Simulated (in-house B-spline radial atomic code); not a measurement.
Ionisation energies along the 41-electron series, configuration 1s2 2s2 2p6 3s2 3p6 3d10 4s2 4p6 4d3/2(4) 4d5/2(1), as differences of self-consistent energies. Dirac energy differences include first-order Breit, QED and recoil terms. NIST's values go from ground level to ground level; the uncertainty of those that are theory runs from under 0.1 % in few-electron ions to several per cent in heavy many-electron ones. Computed with a radial B-spline atomic code at the basis-set limit: Dirac-Hartree-Fock, jj configuration that fills j = l - 1/2 first, finite nuclei.

A number in brackets counts the electrons of a j subshell.

| ion | configuration after | ionisation energy (eV) | IE/(q+1)² (eV) | -ε less Coulomb ΔSCF (eV) | Breit and QED recoil part (eV) | tabulated value (eV) | tabulated kind | computed minus tabulated (eV) |
| --- | --- | --- | --- | --- | --- | --- | --- | --- |
| Am54+ | [Kr] 4d3/2(4) | 3251.4 | 1.0749 | 1.191 | -1.8518 | 3251 | tabulated theory | 0 |
| Cm55+ | [Kr] 4d3/2(4) | 3359.5 | 1.0713 | 1.1923 | -1.9507 | 3360 | tabulated theory | 0 |
| Bk56+ | [Kr] 4d3/2(4) | 3469.4 | 1.0678 | 1.1935 | -2.0531 | 3469 | tabulated theory | 0 |
| Cf57+ | [Kr] 4d3/2(4) | 3580.9 | 1.0645 | 1.1946 | -2.1588 | 3581 | tabulated theory | 0 |
| Es58+ | [Kr] 4d3/2(4) | 3694.3 | 1.0613 | 1.1957 | -2.268 | 3694 | tabulated theory | 0 |
| Fm59+ | [Kr] 4d3/2(4) | 3809.3 | 1.0581 | 1.1967 | -2.3807 | 3810 | tabulated theory | -1 |
| Md60+ | [Kr] 4d3/2(4) | 3926.1 | 1.0551 | 1.1977 | -2.497 | 3926 | tabulated theory | 0 |
| No61+ | [Kr] 4d3/2(4) | 4044.7 | 1.0522 | 1.1985 | -2.6168 | 4045 | tabulated theory | 0 |
| Lr62+ | [Kr] 4d3/2(4) | 4165.0 | 1.0494 | 1.1994 | -2.7403 | 4165 | tabulated theory | 0 |
| Rf63+ | [Kr] 4d3/2(4) | 4287.0 | 1.0466 | 1.2001 | -2.8676 | 4287 | tabulated theory | 0 |
| Db64+ | [Kr] 4d3/2(4) | 4410.8 | 1.044 | 1.2008 | -2.9987 | 4411 | tabulated theory | 0 |
| Sg65+ | [Kr] 4d3/2(4) | 4536.3 | 1.0414 | 1.2014 | -3.1335 | 4540 | tabulated theory | -4 |
| Bh66+ | [Kr] 4d3/2(4) | 4663.6 | 1.0389 | 1.202 | -3.2723 | 4660 | tabulated theory | 4 |
| Hs67+ | [Kr] 4d3/2(4) | 4792.6 | 1.0365 | 1.2025 | -3.4151 | 4790 | tabulated theory | 3 |
| Mt68+ | [Kr] 4d3/2(4) | 4923.4 | 1.0341 | 1.2029 | -3.562 | 4920 | tabulated theory | 3 |
| Ds69+ | [Kr] 4d3/2(4) | 5055.9 | 1.0318 | 1.2033 | -3.7129 | 5060 | tabulated theory | -4 |

Time and hardware: 32 timed runs behind this took 0.33 to 0.6 s of wall time each (median 0.5 s), on one thread (processor not recorded).
